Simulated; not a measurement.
`F[Si]([SiH3])([SiH3])Cl` + `[OH][MgH]` → `[MgH][O][SiH3]` + `F[SiH]([SiH3])Cl` at 500 K and 1 bar (cleavage of the Si–Si bond).

Isolated molecules relaxed with PBE0-D4/def2-TZVP; ΔE leaves out vibrations. CCSD(T)/CBS adds triple-zeta CCSD(T) − MP2 to the extrapolated MP2 energy (def2 sets, frozen cores). For Mg outer-core shells are correlated without core-valence functions, which leaves a few kJ/mol of doubt a bond.

| species | CCSD(T)/CBS energy (Eh) | H − E (kJ/mol) | S (J/(mol·K)) |
| --- | --- | --- | --- |
| `F[Si]([SiH3])([SiH3])Cl` | -1430.51902 | 204.2 | 490.8 |
| `[OH][MgH]` | -276.29839 | 72.2 | 285.7 |
| `[MgH][O][SiH3]` | -566.62487 | 126.3 | 350.1 |
| `F[SiH]([SiH3])Cl` | -1140.23962 | 143.5 | 402.5 |

H − E and S are ideal-gas, rigid-rotor, harmonic terms from PBE0-D4/def2-TZVP, for one conformer and one mirror image of each species. 1 Eh = 2625.50 kJ/mol, R = 8.31446 J/(mol·K).

By hand: ΔE, ΔH, ΔS and ΔG.

ΔE = (-566.62487) + (-1140.23962) − (-1430.51902) − (-276.29839) = -0.04708 Eh = -123.6 kJ/mol. Δ(H − E) = 126.3 + 143.5 − 204.2 − 72.2 = -6.6, so ΔH = -130.2 kJ/mol. ΔS = 350.1 + 402.5 − 490.8 − 285.7 = -23.9 J/(mol·K). ΔG = -130.2 − 500 × (-23.9)/1000 = -118.2 kJ/mol.

By hand: the equilibrium constant, and the temperature at which ΔG would vanish if ΔH and ΔS stayed fixed.

log₁₀ K = −ΔG/(RT ln 10) = 12.3. ΔG = 0 at ΔH/ΔS = 5448 K, far beyond where these terms or the molecules hold.

ΔH outweighs TΔS. A doubt of 5 kJ/mol in ΔE shifts log₁₀ K by 0.5 here. Other conformers and mirror images would add mixing entropy, several J/(mol·K) or more a flexible species. These are equilibria of isolated gas molecules and say nothing of rates. Largest T1 diagnostic: 0.013 (customary marks: 0.02 for closed shells, 0.045 for open ones).

Wall-clock times of runs on species here (4 to 11 atoms): PBE0-D4/def2-TZVP relaxation (4 runs), 4.4 to 30 s each; PBE0-D4/def2-TZVP vibrational analysis (4 runs), 4.2 s to 2.4 min each. They ran on 2 to 4 threads of AMD EPYC 9R45 or Arm Neoverse V1 (where recorded). Some hosts were shared, so the times are rough. The program was a development build.
